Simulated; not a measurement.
Consider the redistribution: `[OH][In]([OH])[Br]` + `[Cl][Zn][Cl]` → `[OH][In]([OH])[Cl]` + `[Cl][Zn][Br]`.

Calculated with an electronic-structure code (gas phase, PBE0-D4/def2-TZVP geometries, no zero-point term in ΔE). CCSD(T)/CBS adds triple-zeta CCSD(T) − MP2 to the extrapolated MP2 energy (def2 sets, frozen cores). DFT in def2-TZVPP. B3LYP here is the variant with VWN-RPA as its local correlation; programs differ in this. Elements past krypton have def2 core potentials. For Br, In outer-core shells are correlated without core-valence functions, which leaves a few kJ/mol of doubt a bond. Scalar relativity is left out up to krypton. One conformer a species, not always the lowest.

```csv
level,ΔE (kcal/mol)
ωB97X-V,0.6
PBE0,0.6
B3LYP,0.7
MP2/def2-QZVPP,1.1
```

(1) What does CCSD(T)/CBS give? (Best estimate.)

Largest T1 diagnostic among the species: 0.016.

Answers

(1) The program gave: +0.8 kcal/mol. The listed levels differ from it by -0.2, -0.2, -0.1, 0.3 kcal/mol.

In def2-TZVPP, CCSD(T) changes the Hartree–Fock value by +0.8 kcal/mol (the triples alone add +0.1 kcal/mol) and MP2 by +0.9 kcal/mol.

Wall times of runs on species here (3 to 6 atoms): PBE0-D4/def2-TZVPP single point (4 runs), 1.1 to 4.3 s each on 2 to 4 threads; CCSD(T)/def2-QZVPP single point (2 runs), 20 s each on one NVIDIA H100 GPU, with 2 threads. They ran on AMD EPYC 7R13 or Arm Neoverse V2. The hosts and some GPUs were shared, and the program was a development build.
